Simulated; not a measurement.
A set of 12 reactions (substitution), with CCSD(T)/CBS values in kJ/mol:

```json
{"reaction": "`BCOCO` + NH₃ → `NCOCO` + BH₃", "ΔE": "72.1"}
{"reaction": "`NBOCN` + `CCO` → `CCOCN` + `NBO`", "ΔE": "-26.6"}
{"reaction": "`F/C(Cl)=C\\[SiH3]` + H₂S → `F/C(S)=C\\[SiH3]` + HCl", "ΔE": "-18.6"}
{"reaction": "`C[Te]B(O)O` + `C[SiH2]N[SiH3]` → `C[SiH2]N(C)[SiH3]` + `OB(O)[TeH]`", "ΔE": "57.6"}
{"reaction": "`OC(F)(Cl)Cl` + HCl → `FC(Cl)(Cl)Cl` + H₂O", "ΔE": "34.5"}
{"reaction": "`COB(Br)OC` + `NC(O)O` → `CNC(O)O` + `COB(O)Br`", "ΔE": "-15.9"}
{"reaction": "`C[CH](N)[SbH2]` + H–F → `CC(N)F` + `[SbH3]`", "ΔE": "6.6"}
{"reaction": "`C#CCCC` + `[F][SnH]([SH])[Cl]` → `C[S][SnH]([F])[Cl]` + `C#CCC`", "ΔE": "9.7"}
{"reaction": "`CCOB(Cl)Cl` + `[OH][In]([F])[SH]` → `C[O][In]([F])[SH]` + `COB(Cl)Cl`", "ΔE": "79.7"}
{"reaction": "`C#CCCC` + `COC(=O)O` → `C#CCOC(=O)OC` + `CC`", "ΔE": "55.7"}
{"reaction": "`C=N/C=N/[SiH3]` + NH₃ → `N/C=N/[SiH3]` + `C=N`", "ΔE": "-18.3"}
{"reaction": "`CCO` + `BS` → `BSCO` + CH₄", "ΔE": "-3.7"}
```

Isolated molecules relaxed with PBE0-D4/def2-TZVP; ΔE leaves out vibrations. CBS: MP2 limit from def2 TZ/QZ plus the TZ coupled-cluster correction, frozen cores. This one scheme is used for every species. Double bonds are as drawn, so ΔE can hold a change between cis and trans. Functionals use def2-TZVPP. B3LYP here is the variant with VWN-RPA as its local correlation; programs differ in this. def2 core potentials past Kr. For Br, In, Sb, Sn, Te outer-core shells are correlated without core-valence functions, which leaves a few kJ/mol of doubt a bond. Scalar relativity is left out up to krypton. One conformer a species, not always the lowest.

**Question.** Give the mean, mean absolute and largest difference (level minus CCSD(T)/CBS, kJ/mol) for: PBE-D4, r2SCAN-D4, ωB97X-V, B2PLYP, PBE, r2SCAN, PBE0, B3LYP, HF/def2-TZVPP, SCS-MP2/def2-TZVPP, CCSD(T)/def2-TZVPP, SCS-MP2/def2-QZVPP, HF/CBS(def2), MP2/CBS(def2). (An estimate is asked.)

**Answer.** Computed: 
| level | mean | mean absolute | largest |
| --- | --- | --- | --- |
| PBE-D4 | -3.2 | 5.3 | -13.4 |
| r2SCAN-D4 | -2.7 | 6.0 | -23.2 |
| ωB97X-V | -3.3 | 6.1 | -29.0 |
| B2PLYP | -2.3 | 4.5 | -21.2 |
| PBE | -3.2 | 6.0 | -22.3 |
| r2SCAN | -2.7 | 6.2 | -25.4 |
| PBE0 | -2.2 | 5.1 | -23.3 |
| B3LYP | -3.5 | 6.9 | -33.5 |
| HF/def2-TZVPP | -3.1 | 12.7 | -51.0 |
| SCS-MP2/def2-TZVPP | -0.6 | 2.4 | -6.3 |
| CCSD(T)/def2-TZVPP | -0.5 | 3.4 | -9.7 |
| SCS-MP2/def2-QZVPP | -0.3 | 0.9 | -4.2 |
| HF/CBS(def2) | -3.0 | 12.6 | -49.4 |
| MP2/CBS(def2) | 1.2 | 4.5 | 16.3 |

The largest T1 diagnostic in the set is 0.016, for `C[O][In]([F])[SH]` (customary mark 0.02).

CCSD(T)/CBS is a level of theory with its own doubt, and the functionals carry their triple-zeta basis error, so these figures describe this set and don't rank the functionals.

Wall times of runs on species here (2 to 16 atoms): PBE-D4/def2-TZVPP single point (44 runs), 0.2 to 13 s each on 2 to 4 threads, plus one NVIDIA H100 GPU for 3 of the runs; wB97X-V/def2-TZVPP single point (44 runs), 0.4 to 55 s each on 2 to 4 threads, plus one NVIDIA H100 GPU for 3 of the runs; MP2/def2-QZVPP single point (31 runs), 4 to 66 s each on 2 to 4 threads, plus one NVIDIA H100 GPU for 4 of the runs; PBE0-D4/def2-TZVP vibrational analysis (34 runs), 0.8 s to 2.9 min each on 2 to 4 threads, plus one NVIDIA H100 GPU for 2 of the runs. They ran on various AMD EPYC, Arm Neoverse and Intel Xeon processors (where recorded). Some hosts and some GPUs were shared, so the times are rough. The program was a development build.
